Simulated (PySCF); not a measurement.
Job file and geometry (Å, from GFN2-xTB) of an NMR shielding run on `C(/Cl)(BBr)=C\C(Cl)Cl`, C3H3BBrCl3, GIAO PBE0/pcSseg-1 NMR shielding, non-relativistic, gas phase (PySCF 2.14.0, density-fitted response routines); density fitting, a coarse starting grid and PySCF grid level 2 are the driver's defaults:

```
$ OMP_NUM_THREADS=1 python probes_run.py task.json out

{"job": {"kind": "nmr", "xc": "PBE0", "basis": "pcSseg-1"}, "charge": 0, "multiplicity": 1}
Cl     1.542856     2.188268     0.707891
C      0.651851     0.778050     0.292481
B      1.380942    -0.643372     0.254843
Br     2.662420    -0.812012    -1.195322
C     -0.633174     0.877911    -0.052523
C     -1.384726    -0.353539    -0.378292
Cl    -2.704142    -0.655481     0.803671
Cl    -0.231681    -1.718941    -0.290777
H      1.750903    -1.095894     1.277095
H     -1.186590     1.803032    -0.075557
H     -1.843235    -0.365353    -1.369473
```

Task: Write the output of this run.

Result: 
```
coarse grid: 54416 points
cycle   1  E = -4094.3894778769  dE =  3.580e-02  |g| = 7.934e-01  |ddm| = 3.517e+00
cycle   2  E = -4094.3440537581  dE =  4.542e-02  |g| = 7.084e-01  |ddm| = 1.253e+00
cycle   3  E = -4094.4338745128  dE = -8.982e-02  |g| = 2.700e-01  |ddm| = 9.581e-01
cycle   4  E = -4094.4509366138  dE = -1.706e-02  |g| = 6.702e-02  |ddm| = 2.940e-01
cycle   5  E = -4094.4517830099  dE = -8.464e-04  |g| = 2.528e-02  |ddm| = 7.737e-02
cycle   6  E = -4094.4519349428  dE = -1.519e-04  |g| = 5.966e-03  |ddm| = 2.635e-02
cycle   7  E = -4094.4519427380  dE = -7.795e-06  |g| = 1.818e-03  |ddm| = 8.409e-03
final grid: 109264 points
cycle   8  E = -4094.4519825226  dE =  1.041e-06  |g| = 2.721e-03  |ddm| = 5.977e-03
cycle   9  E = -4094.4519795457  dE =  2.977e-06  |g| = 4.339e-03  |ddm| = 8.185e-03
cycle  10  E = -4094.4519844566  dE = -4.911e-06  |g| = 3.951e-04  |ddm| = 4.963e-03
cycle  11  E = -4094.4519844952  dE = -3.865e-08  |g| = 5.956e-05  |ddm| = 4.100e-04
cycle  12  E = -4094.4519844960  dE = -7.540e-10  |g| = 1.489e-05  |ddm| = 6.542e-05
converged SCF energy = -4094.4519844960

GIAO shielding tensors (ppm)
atom      isotropic    diamagn.    paramagn.     s11        s22        s33       span
  0 Cl     710.204    1145.125    -434.921    446.942    772.980    910.690    463.749
  1 C       14.110     254.703    -240.593    -92.811     23.066    112.076    204.887
  2 B       87.506     180.500     -92.994     63.992     79.236    119.290     55.298
  3 Br    2526.713    3120.976    -594.264   2176.600   2677.760   2725.778    549.178
  4 C       56.275     252.506    -196.231    -40.648     89.075    120.398    161.046
  5 C       88.522     247.050    -158.527     47.006     94.824    123.737     76.731
  6 Cl     596.180    1144.979    -548.799    329.849    473.649    985.043    655.194
  7 Cl     631.237    1145.867    -514.630    436.966    562.017    894.729    457.764
  8 H       26.456      26.081       0.375     23.421     27.061     28.887      5.466
  9 H       25.866      30.127      -4.261     22.433     25.740     29.427      6.994
 10 H       24.571      27.687      -3.116     19.912     25.016     28.786      8.874
```

Relativistic effects, spin–orbit coupling among them, are left out; they matter for Br and for the light atoms bonded to it.

Size and cost of the density-fitted run: 196 basis functions, 42 s wall time on 1 thread of an Arm Neoverse V1, shared host; peak memory 0.83 GiB.
